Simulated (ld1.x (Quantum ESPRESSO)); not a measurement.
# Building the ultrasoft potential for neptunium (Np) (PBE, non-relativistic).

* Element: Np (Z = 93)
* Generator: ld1.x (Quantum ESPRESSO) 7.5
* Type: ultrasoft
* Functional: PBE
* Relativity: non-relativistic
* Frozen core: [Xe] 4f14
* Valence charge: 25
* Reference configuration: 5d10 5f4 6s2 6p6 6d1 7s2 7p0
* Partial waves: 6s (bound): rcut 2.48, rcutus 3.12 bohr; 7s (bound): rcut 2.48, rcutus 3.12 bohr; 6p (bound): rcut 2.78, rcutus 3.06 bohr; 7p (bound, empty): rcut 2.78, rcutus 3.06 bohr; 5d (bound): rcut 1.28, rcutus 1.32 bohr; 6d (bound): rcut 1.28, rcutus 1.32 bohr; 5f (bound): rcut 1.50, rcutus 2.02 bohr; 5f channel at 2.25 Ry: rcut 1.50, rcutus 2.02 bohr
* Local potential: all-electron potential smoothed inside 1.44 bohr (lloc = -1)
* Core correction: a·sin(br)/r model core inside 0.95 bohr
* Augmentation charge: PSQ, inside the norm-conserving radii

Poles of the logarithmic derivatives, all-electron (AE) and pseudo (PS). s: poles at -2.7, 2.1 (AE) and -2.7, 2.7 (PS) Ry. p: poles at -1.6, 2.9 (AE) and -1.6 (PS) Ry. d: poles at 0.3, 4.8 (AE) and 0.3, 4.7 (PS) Ry. f: poles at -0.8, 2.7 (AE) and -0.8, 2.7 (PS) Ry. Test radius 3.40 bohr.

- Largest excitation error: -402 meV (all-electron minus pseudo) for 5d10 5f5 6s2 6p6 6d0 7s2 7p0, out of 7 test configurations
- Lowest eigenvalue of the overlap operator: -0.35 (p channel); it is negative, so in a basis up to 400 Ry S is not positive definite and the file is unfit for use
- Density cutoff estimated by the generator: 282 Ry

The ghost test of this file was not conclusive. Its overlap operator is not positive definite in a basis up to 400 Ry (lowest eigenvalue s -0.07, p -0.35), so the file is unfit for use: the generalised eigenproblem breaks down once the basis is large enough, and its test numbers describe a broken file.

Timing: the calculation behind this needed 2.1 s of wall time on one thread (processor not recorded).
